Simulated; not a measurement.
Compare A (`C=N[SiH2][SiH2]O`) with its isomer B (`[SiH3]N[SiH]1CO1`).

Program: an electronic-structure code. Geometries: PBE0-D4/def2-TZVP. ΔE: electronic, gas phase. CBS: MP2 limit from def2 TZ/QZ plus the TZ coupled-cluster correction, frozen cores. Functionals use def2-TZVPP. B3LYP here is the variant with VWN-RPA as its local correlation; programs differ in this. Each species was taken in one conformer, which may not be the lowest.

A:

Z-matrix (Å, degrees):
```
Si
N 1 1.756
Si 1 2.349 2 99.3
H 1 1.496 2 112.6 3 -123.7
H 1 1.487 2 106.8 3 116.8
C 2 1.258 1 125.5 3 124.5
O 3 1.652 1 104.2 2 29.8
H 3 1.486 1 114.1 2 148.4
H 3 1.491 1 110.5 2 -90.0
H 6 1.101 2 124.0 1 3.1
H 6 1.096 2 120.4 1 -177.1
H 7 0.963 3 113.3 1 -18.5
```

B:

Z-matrix (Å, degrees):
```
Si
N 1 1.734
H 1 1.487 2 111.3
H 1 1.483 2 107.0 3 119.8
H 1 1.487 2 111.2 3 -120.3
Si 2 1.701 1 128.8 3 -119.8
H 2 1.012 1 116.0 3 62.7
O 6 1.648 2 119.6 1 -135.9
C 6 1.799 2 124.6 1 162.9
H 6 1.475 2 108.5 1 3.6
H 9 1.088 6 123.6 2 -159.7
H 9 1.089 6 122.1 2 4.5
```

(1) Which isomer does CCSD(T)/CBS put lower? Give the gap. (Best estimate.)

(2) Give E(B) − E(A) in kcal/mol with ωB97M-V, CCSD(T)/def2-TZVPP, PBE0-D4, B3LYP, B3LYP-D4, B2PLYP, r2SCAN-D4. (Estimate.)

Largest T1 diagnostic: 0.013.

Results:

(1) The program gave: B, by 6.5 kcal/mol.

(2) Computed: ωB97M-V -8.0, CCSD(T)/def2-TZVPP -5.7, PBE0-D4 -5.9, B3LYP -4.0, B3LYP-D4 -3.7, B2PLYP -5.7, r2SCAN-D4 -7.3. None reverses the order clearly.

From PBE to PBE0 (25 % exact exchange), in def2-TZVPP and without D4, E(B) − E(A) moves by −1.8 kcal/mol. In def2-TZVPP, CCSD(T) changes the Hartree–Fock value by −3.1 kcal/mol (the triples alone add +0.2 kcal/mol) and MP2 changes it by −6.3 kcal/mol.

Wall times of runs on species here (12 atoms): PBE0-D4/def2-TZVPP single point (2 runs), 2.9 to 3.6 s each; r2SCAN-D4/def2-TZVPP single point (2 runs), 4.3 to 5.5 s each; B97M-V/def2-TZVPP single point, 11 s; wB97M-V/def2-TZVPP single point (2 runs), 11 to 13 s each; CCSD(T)/def2-TZVPP single point (2 runs), 2.6 to 3.3 min each; PBE0-D4/def2-TZVP vibrational analysis, 3 min. They ran on 4 threads of Arm Neoverse V1 or Arm Neoverse V2. The hosts were shared, and the program was a development build.
